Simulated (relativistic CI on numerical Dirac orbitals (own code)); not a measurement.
**Bk XXI: computed level list**

Computed by Dirac-Coulomb-Breit CI, orbitals from a KLI potential per configuration, a model potential for QED, unscaled Slater integrals (own radial code, finite nucleus).

Configuration list (outside the closed core [Kr] 4d10): 4f¹⁴5s²5p⁶5d⁹, 4f¹⁴5s²5p⁶5d⁸5f, 4f¹⁴5s²5p⁵5d¹⁰, 4f¹⁴5s²5p⁶5d⁸6s, 4f¹⁴5s²5p⁶5d⁸5g, 4f¹⁴5s5p⁶5d¹⁰, 4f¹⁴5s²5p⁶5d⁸6p, 4f¹⁴5s²5p⁵5d⁹5f, 4f¹⁴5s²5p⁶5d⁷5f6s, 4f¹⁴5s²5p⁶5d⁷6s6p, 4f¹⁴5s²5p⁶5d⁸6d, 4f¹⁴5s²5p⁵5d⁹5g, 4f¹⁴5s5p⁶5d⁹5f, 4f¹⁴5s²5p⁵5d⁹6s, 4f¹⁴5s²5p⁶5d⁸7s, 4f¹⁴5s²5p⁶5d⁸6f, 4f¹⁴5s²5p⁶5d⁷5f5g, 4f¹⁴5s²5p⁶5d⁸7p, 4f¹⁴5s²5p⁶5d⁸7f, 4f¹⁴5s²5p⁶5d⁸8p, 4f¹⁴5s²5p⁵5d⁹6d, 4f¹³5s²5p⁶5d¹⁰, 4f¹⁴5s5p⁶5d⁸6s6p, 4f¹⁴5p⁶5d¹⁰6s, 4f¹⁴5s²5p⁶5d⁷6s², 4f¹⁴5s²5p⁶5d⁶5f6s², 4f¹⁴5s²5p⁶5d⁶5g6s², 4f¹⁴5s²5p⁶5d⁶6s²6p. Double excitations out of closed p, d and f shells are left out; levels of such configurations are missing from the list, as are those of other unlisted configurations, and high levels can miss mixing partners.

The lowest level is 4f¹⁴5s²5p⁶5d⁹ ²D5/2, with 100 % of that term; Hund's rules for 4f¹⁴5s²5p⁶5d⁹ give ²D with J = 5/2, in agreement.

```tsv
No.	Configuration	Term	J	E (cm⁻¹)	%	Next component (%)	jj configuration (%)
1	4f¹⁴5s²5p⁶5d⁹	²D	5/2	0	100		5d5/2^5 (100)
2	4f¹⁴5s²5p⁶5d⁹	²D	3/2	110367	100		5d3/2^3 5d5/2^6 (100)
3	5d⁸(3F)6s	⁴F	9/2	950236	89	11 ²G	5d5/2^4 6s (98)
4	5d⁸(3F)6s	²F	7/2	963703	58	29 ⁴F	5d5/2^4 6s (98)
5	5d⁸(1D)6s	²D	5/2	971540	46	45 ⁴P	5d5/2^4 6s (100)
6	5d⁸(1D)6s	²D	3/2	977572	52	28 ²P	5d5/2^4 6s (99)
7	4f¹⁴5s²5p⁵5d¹⁰	²P°	3/2	1011673	65	24 4f¹⁴5s²5p⁶5d⁸5f ²P°	5p3/2^3 (65)
8	5d⁸(1S)6s	²S	1/2	1011901	44	43 ⁴P	5d5/2^4 6s (97)
9	5d⁸(3F)5f	⁴F°	5/2	1038092	29	29 ⁴D°	5d5/2^4 5f5/2 (98)
10	5d⁸(3F)5f	⁴F°	7/2	1043227	49	20 ⁴D°	5d5/2^4 5f5/2 (85)
11	5d⁸(3F)5f	⁴D°	3/2	1049180	28	23 ⁴P°	5d5/2^4 5f5/2 (74)
12	5d⁸(3F)5f	⁴F°	9/2	1056942	43	33 ⁴G°	5d5/2^4 5f5/2 (68)
13	5d⁸(1D)5f	²F°	5/2	1058434	38	20 ⁴D°	5d5/2^4 5f5/2 (83)
14	5d⁸(3F)5f	⁴I°	13/2	1059142	37	37 ²I°	5d5/2^4 5f5/2 (97)
15	5d⁸(3F)6s	⁴F	7/2	1059733	70	29 ²F	5d3/2^3 5d5/2^5 6s (99)
16	5d⁸(3F)6s	⁴F	5/2	1061267	72	21 ²F	5d3/2^3 5d5/2^5 6s (99)
17	5d⁸(3F)5f	⁴H°	11/2	1065605	42	25 ⁴G°	5d5/2^4 5f5/2 (85)
18	5d⁸(3F)5f	⁴I°	15/2	1069560	86	14 ²K°	5d5/2^4 5f7/2 (99)
19	5d⁸(1G)5f	²P°	1/2	1070218	45	28 ²S°	5d5/2^4 5f7/2 (98)
20	5d⁸(3F)5f	⁴D°	7/2	1071710	35	22 ⁴F°	5d5/2^4 5f5/2 (61)
21	5d⁸(1D)5f	²D°	3/2	1075808	47	18 ⁴F°	5d5/2^4 5f5/2 (84)
22	5d⁸(3F)5f	²G°	9/2	1075912	49	20 ²H°	5d5/2^4 5f7/2 (67)
23	5d⁸(3F)5f	⁴H°	13/2	1078094	67	29 ²I°	5d5/2^4 5f7/2 (97)
24	5d⁸(3P)6s	⁴P	3/2	1078183	66	20 ⁴F	5d3/2^3 5d5/2^5 6s (99)
25	5d⁸(3P)6s	⁴P	5/2	1079749	43	36 ²F	5d3/2^3 5d5/2^5 6s (100)
26	5d⁸(1D)5f	²H°	9/2	1086908	29	24 ²G°	5d5/2^4 5f5/2 (88)
27	5d⁸(3P)6s	²P	3/2	1089690	57	24 ⁴P	5d3/2^3 5d5/2^5 6s (97)
28	5d⁸(3F)5f	²F°	7/2	1090337	37	36 ²G°	5d5/2^4 5f7/2 (62)
29	5d⁸(1D)5f	²P°	1/2	1090502	50	44 ⁴D°	5d5/2^4 5f5/2 (97)
30	5d⁸(1G)6s	²G	9/2	1091560	89	11 ⁴F	5d3/2^3 5d5/2^5 6s (98)
31	5d⁸(3F)5f	²H°	11/2	1092159	45	39 ⁴G°	5d5/2^4 5f7/2 (85)
32	5d⁸(1G)6s	²G	7/2	1094251	85	14 ²F	5d3/2^3 5d5/2^5 6s (99)
33	5d⁸(3P)6s	²P	1/2	1095600	69	30 ⁴P	5d3/2^3 5d5/2^5 6s (99)
34	5d⁸(1D)5f	²D°	5/2	1105692	31	28 ²F°	5d5/2^4 5f7/2 (68)
35	5d⁸(1D)5f	²G°	9/2	1106998	42	32 ⁴F°	5d5/2^4 5f7/2 (88)
36	4f¹⁴5s²5p⁶5d⁸5f	²P°	3/2	1115123	24	20 ⁴P°	5d5/2^4 5f7/2 (44)
37	5d⁸(3F)5f	⁴G°	11/2	1115780	47	41 ²H°	5d5/2^4 5f7/2 (96)
38	5d⁸(1D)5f	²P°	3/2	1123197	33	29 ²D°	5d5/2^4 5f7/2 (90)
39	5d⁸(3F)5f	⁴G°	7/2	1127464	41	22 ²G°	5d5/2^4 5f7/2 (44)
40	5d⁸(1S)5f	²F°	5/2	1129122	33	26 ⁴G°	5d5/2^4 5f5/2 (62)
41	5d⁸(3F)5f	⁴F°	5/2	1131963	27	19 ²F°	5d5/2^4 5f7/2 (44)
42	5d⁸(3P)5f	⁴F°	3/2	1140088	78	15 ²D°	5d3/2^3 5d5/2^5 5f5/2 (91)
43	5d⁸(1S)5f	²F°	7/2	1148731	40	29 ⁴D°	5d5/2^4 5f7/2 (93)
44	5d⁸(3F)5f	⁴D°	1/2	1150447	48	25 ⁴P°	5d3/2^3 5d5/2^5 5f5/2 (93)
45	5d⁸(3P)5f	⁴F°	5/2	1154250	39	23 ²F°	5d3/2^3 5d5/2^5 5f5/2 (83)
```

Energies count from the lowest computed level; ° marks odd parity. Percentages are summed over parent terms; the parents shown are those of the largest component, closed shells are left out there. Filled j subshells are mostly left out of the jj labels.

The mean weight of the leading LS term, summed over parents, in these 45 levels is 52 %, and that of the leading jj configuration (from the same eigenvectors) 86 %, so jj coupling describes them better and the LS labels are nominal.

At this charge energies of transitions that change n are usually good to better than 1 %, and those within a shell (Δn = 0) to a few per cent.

LS names give the leading component of a level, which can be under half, so a name can repeat, a term be missing and a line seem to break the LS rules.

Run time: the run behind this took 7.4 s of wall time on one thread of Intel Xeon 6975P-C (Granite Rapids). The host was shared with other jobs, which can slow a run.
